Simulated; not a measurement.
Consider the substitution at a C–In bond: `[CH3][In]([OH])[OH]` + `[OH][W]([F])(=[S])=[S]` → `C[O][W]([F])(=[S])=[S]` + `[OH][InH][OH]`.

Calculated with an electronic-structure code (gas phase, PBE0-D4/def2-TZVP geometries, no zero-point term in ΔE). CBS: MP2 limit from def2 TZ/QZ plus the TZ coupled-cluster correction, frozen cores. Elements past krypton have def2 core potentials. For In, W outer-core shells are correlated without core-valence functions, which leaves a few kJ/mol of doubt a bond. Each species was taken in one conformer, which may not be the lowest.

```json
{"level": "HF/def2-SVP", "ΔE (eV)": "0.37"}
{"level": "CCSD/def2-SVP", "ΔE (eV)": "0.48"}
```

(1) What does CCSD(T)/CBS give? (Estimate.)

Largest T1 diagnostic among the species: 0.022, so the coupled-cluster value is less sure than usual.

Results:

(1) The calculation gave: +0.75 eV. The listed levels differ from it by -0.38, -0.27 eV.

At CCSD(T), def2-SVP lies −0.28 eV from the extrapolated value and def2-TZVPP −0.06 eV. From BLYP to BHLYP (50 % exact exchange), in def2-TZVPP and without D4, ΔE moves by −0.03 eV. In def2-TZVPP, CCSD(T) changes the Hartree–Fock value by +0.17 eV (the triples alone add +0.00 eV) and MP2 changes it by +0.24 eV.

CCSD(T)/CBS has its own doubt, a few kJ/mol and more with outer-core shells, so smaller differences from it don't rank the levels.

Wall times of runs on species here (6 to 9 atoms): PBE0-D4/def2-TZVPP single point (4 runs), 2.3 to 3.3 s each; CCSD(T)/def2-SVP single point (4 runs), 3.9 to 13 s each; PBE0-D4/def2-TZVP vibrational analysis (4 runs), 90 s to 2.1 min each; CCSD(T)/def2-TZVPP single point (4 runs), 52 s to 5.9 min each. They ran on 2 to 8 threads of Arm Neoverse V1 (where recorded). Some hosts were shared, and the program was a development build.
